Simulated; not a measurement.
Values are calculated unless marked as measured or tabulated.
Cf35+, configuration [Kr] 4d10 4f14 5s1 5p1 6p1 (not the ground configuration). Code: a radial shooting solver on a logarithmic mesh with Libxc functionals. Model: scalar-relativistic Kohn-Sham, LDA (Slater exchange, Perdew-Wang correlation), spin-polarised, spherical densities, point nucleus; open shells are filled with parallel spins first (spin-orbit coupling, left out, can overturn this in heavy ions).

Local quantities along the radius. ELF = 1/(1 + alpha^2) is the electron localisation function; alpha = (tau - tau_W)/tau_unif compares the Pauli kinetic energy density with that of the uniform gas (summed over spins); 4 pi r^2 rho is in e/bohr; r v_xc is r times the local exchange-correlation potential of spin up (hartree bohr); -r V(r) is the screened charge that the Kohn-Sham potential of spin up presents (atomic units). tau is taken from the large components.

r (bohr),ELF,alpha,4 pi r^2 rho,r v_xc,-r V(r)
0.000891,1.000,0.01833,27.37,-0.1231,97.40
0.00117,1.000,0.02145,37.83,-0.1501,97.21
0.001535,0.999,0.02591,51.36,-0.1820,96.95
0.002015,0.999,0.03261,68.13,-0.2190,96.62
0.002666,0.998,0.04360,88.30,-0.2622,96.17
0.0035,0.996,0.06176,109.1,-0.3082,95.61
0.004593,0.991,0.09482,128.1,-0.3561,94.90
0.006078,0.974,0.1629,141.5,-0.4041,93.97
0.007978,0.915,0.3052,144.4,-0.4457,92.83
0.01047,0.729,0.6101,137.2,-0.4801,91.41
0.01374,0.442,1.123,127.1,-0.5129,89.65
0.01819,0.336,1.406,128.5,-0.5659,87.44
0.02387,0.489,1.023,151.6,-0.6552,84.83
0.03133,0.704,0.6483,184.3,-0.7661,81.71
0.04146,0.731,0.6073,194.0,-0.8560,77.93
0.05441,0.506,0.9885,169.0,-0.8960,73.69
0.07142,0.351,1.359,154.0,-0.9538,68.92
0.09375,0.581,0.8497,179.0,-1.101,63.69
0.124,0.692,0.6675,181.6,-1.216,57.99
0.1628,0.408,1.206,133.3,-1.204,52.43
0.2137,0.405,1.211,121.4,-1.288,47.11
0.2828,0.701,0.6526,133.0,-1.459,42.32
0.3712,0.651,0.7323,87.76,-1.398,39.00
0.4872,0.379,1.279,33.16,-1.170,37.21
0.6395,0.172,2.193,8.556,-0.9026,36.34
0.8461,0.032,5.469,2.469,-0.7059,35.88
1.111,0.371,1.303,1.580,-0.6792,35.72
1.458,0.158,2.309,0.2690,-0.4248,35.43
1.929,0.002,23.43,0.005929,-0.1417,35.14

On this mesh the ELF has minima near r = 0.018, 0.071, 0.19, 0.85 bohr, which separate the shells, and maxima near 0.036 (0.75), 0.12 (0.69), 0.32 (0.72), 1.1 (0.37).

Self-consistent cycle (total energy in hartree, residual of the potential): 1: -32012.17634, 1e+02; 2: -32207.26146, 8e+01; 3: -32322.67466, 4e+00; 4: -32324.32005, 2e+00; 5: -32323.93007, 2e-01; 6: -32323.92608, 2e-02; 7: -32323.92637, 4e-03; 8: -32323.92647, 1e-05; 9: -32323.92647, 6e-05; 10: -32323.92647, 3e-05; 11: -32323.92647, 4e-06; 12: -32323.92647, 3e-08; 13: -32323.92647, 1e-08.

The calculation behind this took 0.35 s of wall time on one thread of Arm Neoverse N1. The host was shared with other jobs.
